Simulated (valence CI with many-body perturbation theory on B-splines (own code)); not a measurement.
# Cn LXXXI: electric-dipole lines

Calculated by valence CI with perturbative core correlation (CI+MBPT): four valence electrons over a frozen Dirac-Fock core [Ar] 3d10, radial functions for each j: 11 s, 11 p, 10 d, 8 f, 5 g, 2 h, with the one-electron correlation potential Σ1, the two-electron term Σ2, the three-electron term Σ3, Breit, model QED; selected CI, second order for the rest, scaled by the run's own slope (own B-spline code, finite nucleus).

The last digits are not significant, and no measured levels were compared; by estimate large intervals hold to a few tenths of a per cent, small ones and those within an open d or f shell to about a per cent. Among the levels kept, up to 630 cm⁻¹ of a level comes from second order outside the variational space, and about a tenth of that is noise between levels of different J, which matters for small intervals. The start configuration was taken from a lighter ion of the sequence.

Lines 201 to 250 of 562 in falling wavelength, among levels below 3102.9 eV, chosen from the strongest by gf and those to the six lowest levels. Wavelengths and rates use the calculated energies. Electric multipoles are in the length gauge, E1 and E2 with the static RPA response of the core. Weak lines are less certain than strong ones. Lines between different terms over intervals too small for the method are left out, as are lines whose strength nearly cancels. Where a level lies close to another of its J and parity, the split of strength between their lines is uncertain. The highest levels of a list are the least certain.

Levels are named by their leading jj configuration (3d3/2^4 stands for four electrons in 3d with j = 3/2), which in mixed levels can hold well under half, so a name can repeat and another be missing. Letters in brackets count levels of one name in rising energy.

| λ vac (nm) | Upper | Lower | A (s⁻¹) | S (a.u.) |
| --- | --- | --- | --- | --- |
| 2.598 | (4s 4p1/2 4p3/2 4d5/2) J=3 [b] | (4s 4p1/2 4p3/2^2) J=3 | 1.47e+12 | 8.92e-02 |
| 2.597 | (4s^2 4d3/2 4f5/2) J=2 | (4s^2 4d3/2^2) J=2 | 9.02e+11 | 3.90e-02 |
| 2.597 | (4s 4p1/2 4p3/2 4d5/2) J=2 [a] | (4s 4p1/2 4p3/2^2) J=2 [a] | 1.50e+12 | 6.46e-02 |
| 2.596 | (4s 4p1/2 4p3/2 4d5/2) J=1 [c] | (4s 4p1/2 4p3/2^2) J=1 [b] | 5.18e+11 | 1.34e-02 |
| 2.595 | (4s^2 4p3/2 4f5/2) J=2 [a] | (4s^2 4p3/2 4d3/2) J=2 | 1.26e+12 | 5.43e-02 |
| 2.594 | (4s 4p1/2 4p3/2 4d5/2) J=0 | (4s 4p1/2 4p3/2^2) J=1 [b] | 2.17e+12 | 1.87e-02 |
| 2.593 | (4p1/2^2 4p3/2 4d5/2) J=1 | (4p1/2^2 4p3/2^2) J=0 | 1.92e+12 | 4.95e-02 |
| 2.591 | (4s 4p1/2 4d3/2 4d5/2) J=1 [b] | (4s 4p1/2 4p3/2 4d3/2) J=2 [b] | 6.12e+11 | 1.58e-02 |
| 2.591 | (4s 4p1/2 4d5/2^2) J=1 [b] | (4s 4p1/2 4p3/2 4d5/2) J=0 | 4.75e+11 | 1.22e-02 |
| 2.589 | (4s 4p1/2 4d5/2^2) J=1 [b] | (4s 4p1/2 4p3/2 4d5/2) J=1 [c] | 1.09e+12 | 2.79e-02 |
| 2.587 | (4s 4p1/2 4d5/2^2) J=2 [b] | (4s 4p1/2 4p3/2 4d5/2) J=1 [b] | 6.93e+11 | 2.96e-02 |
| 2.587 | (4s^2 4p1/2 4d5/2) J=3 | (4s^2 4p1/2 4p3/2) J=2 | 2.10e+12 | 1.26e-01 |
| 2.585 | (4s 4p1/2 4d5/2^2) J=4 [b] | (4s 4p1/2 4p3/2 4d5/2) J=4 [c] | 9.34e+11 | 7.17e-02 |
| 2.585 | (4s 4p1/2 4d3/2 4d5/2) J=2 [a] | (4s 4p1/2 4p3/2 4d3/2) J=2 [a] | 1.09e+12 | 4.64e-02 |
| 2.583 | (4s 4p1/2 4p3/2 4d5/2) J=2 [c] | (4s 4p1/2 4p3/2^2) J=1 [b] | 4.47e+11 | 1.90e-02 |
| 2.579 | (4s 4p1/2 4p3/2 4f5/2) J=1 [b] | (4s 4p1/2 4p3/2 4d3/2) J=1 [c] | 8.87e+11 | 2.25e-02 |
| 2.578 | (4s 4p1/2 4d3/2 4d5/2) J=2 [a] | (4s 4p1/2 4p3/2 4d3/2) J=1 [a] | 5.50e+11 | 2.33e-02 |
| 2.578 | (4s 4p1/2 4d5/2^2) J=3 [a] | (4s 4p1/2 4p3/2 4d5/2) J=2 [b] | 5.62e+11 | 3.33e-02 |
| 2.576 | (4s 4p1/2^2 4d5/2) J=3 | (4s 4p1/2^2 4p3/2) J=2 | 2.01e+12 | 1.18e-01 |
| 2.575 | (4s 4p1/2 4p3/2 4d5/2) J=1 [c] | (4s 4p1/2 4p3/2^2) J=1 [a] | 1.92e+12 | 4.84e-02 |
| 2.574 | (4s 4p1/2 4d5/2^2) J=2 [a] | (4s 4p1/2 4p3/2 4d5/2) J=3 [a] | 5.10e+11 | 2.15e-02 |
| 2.573 | (4s 4p1/2 4p3/2 4d5/2) J=4 [b] | (4s 4p1/2 4p3/2^2) J=3 | 1.21e+12 | 9.14e-02 |
| 2.573 | (4s 4p1/2 4p3/2 4f5/2) J=1 [b] | (4s 4p1/2 4p3/2 4d3/2) J=2 [c] | 5.45e+11 | 1.37e-02 |
| 2.568 | (4s 4p1/2 4d3/2 4d5/2) J=2 [c] | (4s 4p1/2 4p3/2 4d3/2) J=1 [c] | 1.07e+12 | 4.46e-02 |
| 2.568 | (4s^2 4d3/2 4f5/2) J=1 | (4s^2 4d3/2^2) J=0 | 1.40e+12 | 3.52e-02 |
| 2.568 | (4s^2 4d5/2^2) J=0 | (4s^2 4p3/2 4d5/2) J=1 | 4.95e+12 | 4.14e-02 |
| 2.567 | (4s 4p1/2 4d5/2^2) J=3 [a] | (4s 4p1/2 4p3/2 4d5/2) J=4 [b] | 2.17e+11 | 1.27e-02 |
| 2.567 | (4s 4p1/2 4p3/2 4d5/2) J=2 [c] | (4s 4p1/2 4p3/2^2) J=2 [b] | 4.31e+11 | 1.80e-02 |
| 2.566 | (4s^2 4d3/2 4d5/2) J=1 | (4s^2 4p3/2 4d3/2) J=1 | 1.64e+12 | 4.10e-02 |
| 2.565 | (4s^2 4p3/2 4d5/2) J=1 | (4s^2 4p3/2^2) J=0 | 2.41e+12 | 6.03e-02 |
| 2.565 | (4s^2 4d3/2 4d5/2) J=1 | (4s^2 4p3/2 4d3/2) J=0 | 4.44e+11 | 1.11e-02 |
| 2.564 | (4s^2 4p1/2 4d5/2) J=2 | (4s^2 4p1/2 4p3/2) J=1 | 2.22e+12 | 9.23e-02 |
| 2.563 | (4s 4p1/2 4d3/2 4d5/2) J=3 [d] | (4s 4p1/2 4p3/2 4d3/2) J=2 [c] | 1.66e+12 | 9.66e-02 |
| 2.562 | (4s 4p1/2 4p3/2 4d5/2) J=2 [c] | (4s 4p1/2 4p3/2^2) J=1 [a] | 1.35e+12 | 5.62e-02 |
| 2.562 | (4s 4p1/2 4p3/2 4d5/2) J=2 [b] | (4s 4p1/2 4p3/2^2) J=3 | 4.40e+11 | 1.83e-02 |
| 2.559 | (4s 4p1/2 4d3/2 4d5/2) J=1 [a] | (4s 4p1/2 4p3/2 4d3/2) J=0 [a] | 9.26e+11 | 2.30e-02 |
| 2.558 | (4s 4p1/2 4p3/2 4d5/2) J=2 [d] | (4s 4p1/2 4p3/2^2) J=1 [b] | 2.46e+12 | 1.02e-01 |
| 2.557 | (4s 4p1/2 4p3/2 4d5/2) J=3 [d] | (4s 4p1/2 4p3/2^2) J=2 [b] | 3.41e+12 | 1.97e-01 |
| 2.556 | (4s 4p1/2 4d3/2 4d5/2) J=1 [a] | (4s 4p1/2 4p3/2 4d3/2) J=1 [a] | 1.21e+12 | 2.99e-02 |
| 2.554 | (4p1/2^2 4p3/2 4d5/2) J=3 | (4p1/2^2 4p3/2^2) J=2 | 3.38e+12 | 1.95e-01 |
| 2.552 | (4s^2 4p3/2 4f5/2) J=1 | (4s^2 4p3/2 4d3/2) J=0 | 1.49e+12 | 3.66e-02 |
| 2.551 | (4s 4p1/2 4p3/2 4d5/2) J=1 [b] | (4s 4p1/2 4p3/2^2) J=0 | 1.34e+12 | 3.29e-02 |
| 2.551 | (4s 4p1/2 4d5/2^2) J=3 [b] | (4s 4p1/2 4p3/2 4d5/2) J=3 [c] | 9.04e+11 | 5.18e-02 |
| 2.551 | (4s 4p1/2 4p3/2 4f7/2) J=3 [a] | (4s 4p1/2 4p3/2 4d3/2) J=2 [d] | 8.21e+11 | 4.71e-02 |
| 2.549 | (4s^2 4p3/2 4f5/2) J=2 [b] | (4s^2 4p3/2 4d3/2) J=1 | 2.37e+12 | 9.71e-02 |
| 2.547 | (4s 4p1/2 4d3/2 4d5/2) J=2 [c] | (4s 4p1/2 4p3/2 4d3/2) J=1 [b] | 1.12e+12 | 4.56e-02 |
| 2.547 | (4s^2 4p3/2 4f5/2) J=3 [b] | (4s^2 4p3/2 4d3/2) J=2 | 3.03e+12 | 1.73e-01 |
| 2.546 | (4s 4p1/2 4d3/2 4d5/2) J=3 [c] | (4s 4p1/2 4p3/2 4d3/2) J=3 [b] | 2.55e+11 | 1.46e-02 |
| 2.545 | (4s 4p1/2 4p3/2 4d5/2) J=3 [a] | (4s 4p1/2 4p3/2^2) J=2 [a] | 2.58e+12 | 1.47e-01 |
| 2.543 | (4s 4p1/2 4d5/2^2) J=3 [a] | (4s 4p1/2 4p3/2 4d5/2) J=3 [b] | 1.76e+12 | 1.00e-01 |

Run time: the run behind this took 2.4 min of wall time on one thread of Arm Neoverse V2. The host was shared with other jobs, which can slow a run.
